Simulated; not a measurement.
Task: Species: Am LXIII. Configuration: [Ar] 3d10 4s2 4p3. Calculated with a radial shooting solver on a logarithmic mesh with Libxc functionals: Dirac Kohn-Sham, LDA (Slater exchange, Perdew-Wang correlation), spin-unpolarised, spherical densities, finite nucleus; open shells fill j = l - 1/2 first; Fermi nuclear charge, rms radius 5.9048 fm.

Spin-orbit splittings of the eigenvalues, e(l+1/2) - e(l-1/2), with zeta = 2 splitting/(2l+1) and mean radii in bohr:

shell  occ.  splitting (eV)  zeta (eV)  <r> j=l-1/2  <r> j=l+1/2
2p        6            4505       3003      0.04327      0.05386
3p        6               ?          ?       0.1292       0.1470
3d       10           220.8      88.30       0.1261       0.1313
4p        3           378.4      252.3       0.2685       0.2937

Estimate the 3p splitting.

Result: 1089 eV (zeta = 725.7 eV).

Timing: the run behind this took 2.3 s of wall time on one thread (processor not recorded).
